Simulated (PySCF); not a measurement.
Cl2Ge, singlet, geometry from GFN2-xTB.

PySCF was given this input:
```python
from pyscf import gto, scf, dft

mol = gto.M(
    atom='''
Ge   -0.00059285   -0.00984996    0.71845420
Cl    1.03004534    1.30072876   -0.65763687
Cl   -1.02892939   -1.28218766   -0.69474750
''',
    basis='def2-tzvpp',
    verbose=4,
)

mf = dft.RKS(mol)
mf.xc = 'b3lyp'
mf = mf.density_fit(auxbasis='def2-universal-jkfit')
mf.kernel()
mf.analyze()
```

Q: What does this run give for the nuclear repulsion energy, total energy, dipole moment, HOMO-LUMO gap, HOMO energy?

A: 
The nuclear repulsion energy is 312.6202 Eh, the total energy is -2997.5964 Eh and the dipole moment comes out as 1.93 D. The HOMO-LUMO gap is 4.66 eV and the HOMO energy comes out as -7.87 eV.
